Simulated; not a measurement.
Reaction (ligand exchange at a B–S bond): `COB(F)S` + H–F → `COB(F)F` + H₂S

Calculated with an electronic-structure code (gas phase, PBE0-D4/def2-TZVP geometries, no zero-point term in ΔE). CCSD(T)/CBS adds triple-zeta CCSD(T) − MP2 to the extrapolated MP2 energy (def2 sets, frozen cores). This one scheme is used for every species. Functionals use def2-TZVPP. B3LYP here is the variant with VWN-RPA as its local correlation; programs differ in this. Each species was taken in one conformer, which may not be the lowest.

CCSD(T)/CBS gives -18.4 kcal/mol.

Question: Another level gave -20.0 kcal/mol. Which?
A. HF/def2-TZVPP
B. B3LYP/def2-TZVPP
C. PBE/def2-TZVPP
D. ωB97M-V/def2-TZVPP

Answer: D. ωB97M-V -20.0, PBE -17.8, B3LYP -21.4, HF/def2-TZVPP -25.6 kcal/mol.

Largest T1 diagnostic among the species: 0.012.

The D4 term adds +1.4 kcal/mol with B3LYP and +0.8 kcal/mol with PBE0; it sums over pairs of atoms, weighted by their polarisabilities, and B3LYP, whose exchange is more repulsive, gets the larger term. From PBE to PBE0 (25 % exact exchange), in def2-TZVPP and without D4, ΔE moves by −0.9 kcal/mol. In def2-TZVPP, CCSD(T) changes the Hartree–Fock value by +6.1 kcal/mol (the triples alone add +1.1 kcal/mol) and MP2 changes it by +7.6 kcal/mol.

CCSD(T)/CBS has its own doubt, a few kJ/mol and more with outer-core shells, so smaller differences from it don't rank the levels.

Wall-clock times of runs on species here (2 to 9 atoms): B97M-V/def2-TZVPP single point (3 runs), 0.45 to 10 s each on 2 threads; PBE0-D4/def2-TZVP relaxation (4 runs), 0.6 to 45 s each on 2 threads, plus one NVIDIA H100 GPU for one of the runs. The processor was AMD EPYC 7R13 (where recorded). Some hosts and some GPUs were shared, and the program was a development build.
